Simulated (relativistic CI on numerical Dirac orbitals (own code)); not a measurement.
One change at a time: Db38+

Base calculation: Dirac-Coulomb-Breit CI, KLI orbitals optimised for each configuration, QED by a radiative potential, unscaled Slater integrals.

Configurations in the expansion (outside the closed core [Kr] 4d10): 4f14.5s2.5p5, 4f14.5s.5p6, 4f14.5s2.5p4.5d, 4f14.5s2.5p4.5f, 4f14.5s.5p5.5d, 4f14.5s2.5p4.5g, 4f14.5s.5p5.5f, 4f13.5s2.5p6, 4f14.5s2.5p3.5d.5f, 4f14.5p6.5d, 4f14.5s2.5p4.6s, 4f14.5s.5p5.5g, 4f14.5s.5p4.5d2, 4f14.5s2.5p4.6p, 4f14.5p6.5f, 4f14.5s2.5p3.5f.6s, 4f14.5p6.6s, 4f14.5s.5p4.5d.6s, 4f14.5s.5p5.6s, 4f14.5s2.5p4.6d, 4f13.5s2.5p5.5d, 4f14.5s2.5p3.5f.5g, 4f14.5p6.5g, 4f14.5s.5p4.5d.5g, 4f14.5p5.5d2, 4f14.5p4.5d3, 4f14.5p4.5d2.5f, 4f14.5p4.5d2.5g, 4f14.5s2.5p3.5d.6s, 4f14.5s2.5p2.5d2.6s, 4f14.5s2.5p2.5d.5f.6s, 4f14.5s.5p3.5d2.6s, 4f14.5s2.5p2.5d.5g.6s, 4f14.5s.5p3.5d.5f.6s, 4f14.5s2.5p3.6s2, 4f14.5s2.5p2.5d.6s2, 4f14.5s2.5p2.5f.6s2, 4f14.5s.5p3.5d.6s2, 4f14.5s2.5p2.5g.6s2, 4f14.5s.5p3.5f.6s2. Double excitations out of closed p, d and f shells are left out; levels of such configurations are missing from the list, as are those of other unlisted configurations, and high levels can miss mixing partners. These lack a partner that the ground configuration has and come out too high: 4f13.5s2.5p6, 4f14.5s2.5p4.6s, 4f14.5s2.5p4.6p, 4f14.5s2.5p4.6d, 4f13.5s2.5p5.5d.

The lowest level and the first level of each name with at least 55 % of one term (blank where a level has no safe partner in the second run):

```tsv
Level	Base (eV)	Shift (eV)
4f14.5s2.5p5 2P°_3/2	0.000	0.000
4f14.5s2.5p4.5d 2D_3/2	150.082	-0.122
4f14.5s2.5p5 2P°_1/2	167.154	-0.023
4f14.5s2.5p4.5d 4F_9/2	169.088	-0.119
4f14.5s2.5p4.5d 2P_1/2	172.264	-0.117
4f14.5s.5p6 2S_1/2	266.771	-0.067
4f14.5s2.5p4.5d 4D_1/2	302.012	-0.114
4f14.5s2.5p4.5d 2G_7/2	309.743	-0.115
4f14.5s2.5p4.5d 2G_9/2	337.895	-0.113
4f14.5s2.5p4.5f 4D°_1/2	357.784	-0.263
4f14.5s2.5p4.5f 4G°_11/2	364.829	-0.266
4f14.5s2.5p4.5f 2F°_7/2	371.606	-0.261
4f14.5s.5p5.5d 4P°_1/2	405.310	-0.205
4f14.5s.5p5.5d 4P°_3/2	409.837	-0.207
4f14.5s.5p5.5d 2P°_1/2	423.633	-0.213
4f14.5s2.5p4.6s 4P_5/2	424.086	-0.402
4f14.5s.5p5.5d 2F°_5/2	424.774	-0.214
4f14.5s2.5p4.6s 2P_3/2	426.484	-0.387
4f14.5s2.5p4.6s 2S_1/2	432.304	-0.405
4f14.5s.5p5.5d 4F°_9/2	435.894	-0.196
4f14.5s.5p5.5d 4D°_7/2	442.976	-0.200
4f14.5s.5p5.5d 2F°_7/2	451.926	-0.202
```

At this charge energies of transitions that change n are usually good to better than 1 %, and those within a shell (Δn = 0) to a few per cent.

Q: One thing was changed in a second run, which moved the levels as shown. Which?
A. configuration mixing switched off
B. P86 correlation estimate
C. QED terms removed
D. one mean potential for all configurations
E. Breit term removed

A: D. One mean potential for all configurations. One potential for all configurations removes the relaxation of the orbitals, which moves whole configurations and changes the integrals a little.

LS names give the leading component of a level, which can be under half, so a name can repeat, a term be missing and a line seem to break the LS rules.

Of two timed runs behind this, the shorter took 8.3 s of wall time and the longer 11 s, on one thread of AMD EPYC 7B13 (Zen 3). The hosts were shared with other jobs, which can slow a run.
